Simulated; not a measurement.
**Competing steps**

Reactants: CH₆OSi ([CH3][O][SiH3]) + NH₃ (brackets give SMILES or just the links). Saddle points were found for several chosen steps; others may exist. Gas-phase electronic energies, without zero-point energy, by CCSD(T) at an estimated basis limit (MP2 extrapolated from triple and quadruple zeta, plus CCSD(T) − MP2 in triple zeta); the program, def2-TZVPP and QZVPP, frozen cores, on PBE0-D4/def2-TZVP structures. Extrapolation: Hartree–Fock as exp(−7.88 √X), correlation as X^−2.97. No counterpoise correction.

(1) Rank the steps by the energy of their saddle points, lowest first, and give each saddle's height above the lowest. (An estimate is asked for; the value comes from the calculation.)
A. four-centre ligand exchange, to CH₇NOSi ([CH3][O][SiH2][NH2]) + H₂ (breaks or loosens H–N, H–Si; forms H–H, N–Si)
B. four-centre ligand exchange, to SiNH₅ ([NH2][SiH3]) + CH₄O ([CH3][OH]) (breaks or loosens H–N, O–Si; forms H–O, N–Si)

(2) Does the lowest of these saddles lead to the lowest end structure (the products still in contact)? (Judge from chemistry; the calculation decides.)

The T1 diagnostic stays at or below 0.012.

For scale, one of the runs: CCSD(T)/def2-TZVPP, 261 basis functions, launched by `dft run in.yaml --threads 4 --pin off --events-out ev --progress --plain --max-ram 9574MiB`. Time: 2.6 min of wall clock on 4 CPU threads of an Arm Neoverse V2; the host was shared. Peak host memory: 6.2 GiB.

Results:

(1) Computed: B (0.00 kcal/mol), A (9.26 kcal/mol). Heights count from the lowest.

The lowest of these saddles lies at 30.57 kcal/mol relative to the separated reactants.

(2) The calculation gives: No: the step over a higher saddle ends lower. Relative to the separated reactants, the ends lie at 5.65 (SiNH₅ ([NH2][SiH3]) + CH₄O ([CH3][OH])); -11.92 (CH₇NOSi ([CH3][O][SiH2][NH2]) + H₂) kcal/mol.
